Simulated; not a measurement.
Candidate structures and what became of them. [pentafluorosilicate]−, drawn as F[Si-](F)(F)(F)F. Multiplicity 1 throughout.

Atoms are numbered as in this force-field geometry (close to a square pyramid, not the trigonal-bipyramidal minimum), which each start damages in one way:

```xyz
6

F     -1.0092    -1.1393    -0.6537
Si     0.0156    -0.0398     0.0195
F      1.1521    -0.5373    -1.0624
F     -0.9147    -0.1097     1.3792
F     -0.4904     1.3334    -0.6531
F      1.2466     0.4926     0.9706
```
Charge -1, spin multiplicity 1.

Method: PBE/def2-TZVPD, restricted as run.

```
                                          start                                                                           first stationary point  final structure  point group  ΔE (kcal/mol)
-  --------------------------------------------  -----------------------------------------------------------------------------------------------  ---------------  -----------  -------------
A                bond Si2-F6 stretched by 0.5 A  first-order saddle (C4v; mode on F; against the end: sorted bond angles differing by up to 35°)       same bonds          D3h            0.0
B                bond Si2-F4 stretched by 0.9 A                                                                                          minimum       same bonds          D3h            0.0
C  every atom displaced at random, sigma 0.20 A                                                                                          minimum       same bonds          D3h            0.0
D  every atom displaced at random, sigma 0.10 A                                                                                          minimum       same bonds          D3h            0.0
E             positions of Si2 and F5 exchanged  first-order saddle (C4v; mode on F; against the end: sorted bond angles differing by up to 34°)       same bonds          D3h            0.0
F  every atom displaced at random, sigma 0.30 A                                                                                          minimum       same bonds          D3h            0.0
G                all coordinates scaled by 0.88                                                                                          minimum       same bonds          D3h            0.0
```

A symmetric start tends to keep its symmetry and may stop on a saddle point; such points were followed down their imaginary modes. ΔE is the electronic energy of the final structure above the lowest one found. Bonds are judged by distance (1.2 times the sum of covalent radii, 1.32 for bridging hydrogen, 1.5 where pieces are held stiffly; atoms across a flat four-ring of two O, N, S or halogen bridges, and doubly bridged s-block atoms, are not joined). These are local relaxations, not a global search.
